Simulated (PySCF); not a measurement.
# Correlation energy of Cf⁺ (californium, charge +1)

[Rn] 5f11, one real determinant (an excited configuration). All numbers are calculated (PySCF 2.14, the spin-free X2C one-electron Hamiltonian (Gaussian nucleus), in cc-pVDZ-X2C (9s8p6d4f1g, 100 functions)). Frozen: [Xe] 4f14 5d10; 19 electrons correlated.

```tsv
level	correlation energy (mhartree)
CCSD	-687.19
(T)	-30.17
CCSD(T)	-717.36
```

Diagnostics: T1 = 0.012, D1 = 0.0228, largest double amplitude 0.057.

The real determinant used has ⟨L²⟩ near 34 against 42 for a pure I term, so it mixes terms. Spin-orbit coupling, absent here, splits the open shell strongly.

Cost of the coupled-cluster step: about 22 core-seconds, for 19 correlated electrons.

The reference is one real determinant that mixes LS terms of this configuration.
